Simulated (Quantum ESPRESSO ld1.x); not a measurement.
Results of a calculation; reference values are marked as such.
Pa I, configuration [Rn] 5f2.5 6d1 7s0.5 7p1 (fractional occupations, a model configuration). Code: ld1.x of Quantum ESPRESSO 7.5. Model: scalar-relativistic Kohn-Sham, LDA (Slater exchange, Perdew-Wang correlation), spin-polarised, spherical densities, point nucleus; open shells are filled with parallel spins first.

Unscreened Slater integrals over Kohn-Sham orbitals (hartree). They are taken over the spin-up orbitals.

| integral | value |
|---|---|
| F0(7p,7p) | 0.15493 |
| F2(7p,7p) | 0.084076 |
| F0(7p,5f) | 0.19851 |
| F2(7p,5f) | 0.036596 |
| G2(7p,5f) | 0.011431 |
| G4(7p,5f) | 0.0096372 |
| F0(7p,6d) | 0.18451 |
| F2(7p,6d) | 0.071982 |
| G1(7p,6d) | 0.054264 |
| G3(7p,6d) | 0.037752 |
| F0(7p,7s) | 0.17745 |
| G1(7p,7s) | 0.094760 |
| F0(5f,5f) | 0.55419 |
| F2(5f,5f) | 0.26252 |
| F4(5f,5f) | 0.16724 |
| F6(5f,5f) | 0.12133 |
| F0(5f,6d) | 0.33725 |
| F2(5f,6d) | 0.11610 |
| F4(5f,6d) | 0.064197 |
| G1(5f,6d) | 0.090406 |
| G3(5f,6d) | 0.060739 |
| G5(5f,6d) | 0.043908 |
| F0(5f,7s) | 0.27443 |
| G3(5f,7s) | 0.025979 |
| F0(6d,6d) | 0.27306 |
| F2(6d,6d) | 0.13924 |
| F4(6d,6d) | 0.090713 |
| F0(6d,7s) | 0.23998 |
| G2(6d,7s) | 0.098363 |
| F0(7s,7s) | 0.22108 |

Derived for the open shells (J is the average intra-shell exchange parameter used in DFT+U). 5f: F4/F2 = 0.637, F6/F2 = 0.462, J = (286 F2 + 195 F4 + 250 F6)/6435 = 0.02145 hartree. 6d: Racah B = F2/49 - 5 F4/441 = 0.001813 hartree, C = 35 F4/441 = 0.007199 hartree, C/B = 3.97, F4/F2 = 0.652, J = (F2 + F4)/14 = 0.01642 hartree. 7p: J = F2/5 = 0.01682 hartree.

Time and hardware: the run behind this took 1.2 s on one thread (processor not recorded).
